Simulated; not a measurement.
All-electron atom: the thorium ion Th83+ in [He] 2s2 2p2 3p1 (not the ground configuration). Method: scalar-relativistic Kohn-Sham, LDA (Slater exchange, Perdew-Wang correlation), spin-unpolarised, spherical densities, finite nucleus; Fermi nuclear charge, rms radius 5.7848 fm; computed with a radial shooting solver on a logarithmic mesh with Libxc functionals.

Normalised radial functions P(r) = r R(r), r in bohr:

r,2s,3s,3p
0.00117,1.2502,0.6630,0.0293
0.00144,1.4206,0.7526,0.0409
0.001787,1.6093,0.8513,0.0578
0.002218,1.8047,0.9527,0.0816
0.002731,1.9907,1.0481,0.1133
0.003389,2.1682,1.1372,0.1589
0.004173,2.3060,1.2032,0.2191
0.005179,2.3886,1.2363,0.3039
0.006377,2.3783,1.2164,0.4128
0.007914,2.2348,1.1198,0.5606
0.009744,1.9281,0.9316,0.7413
0.01209,1.3965,0.6174,0.9700
0.01489,0.6584,0.1930,1.2234
0.01848,-0.3314,-0.3584,1.4997
0.02275,-1.4384,-0.9442,1.7379
0.02824,-2.6166,-1.5039,1.8863
0.03505,-3.6255,-1.8534,1.8361
0.04315,-4.2243,-1.8153,1.4995
0.05355,-4.2862,-1.2445,0.7796
0.06593,-3.7754,-0.1819,-0.2458
0.08183,-2.8136,1.2260,-1.4735
0.1007,-1.7682,2.4464,-2.4908
0.125,-0.8718,3.0799,-3.0009
0.154,-0.3397,2.8574,-2.7835
0.1911,-0.0915,1.9868,-1.9861
0.2352,-0.0175,1.0409,-1.0883
0.292,-0.0019,0.3728,-0.4164
0.3595,-0.0001,0.0923,-0.1121
0.4461,0.0000,0.0130,-0.0176

2s: eigenvalue -29522 eV, 1 radial node at r = 0.0173 bohr, <r> = 0.0577 bohr, 90 % of the charge inside 0.0896 bohr. 3s (empty): eigenvalue -12370.9 eV, 2 radial nodes at r = 0.0161, 0.0679 bohr, <r> = 0.137 bohr, 90 % of the charge inside 0.200 bohr. 3p: eigenvalue -11437.3 eV, 1 radial node at r = 0.0630 bohr, <r> = 0.137 bohr, 90 % of the charge inside 0.202 bohr.

The run behind this took 0.05 s of wall time on one thread (processor not recorded).
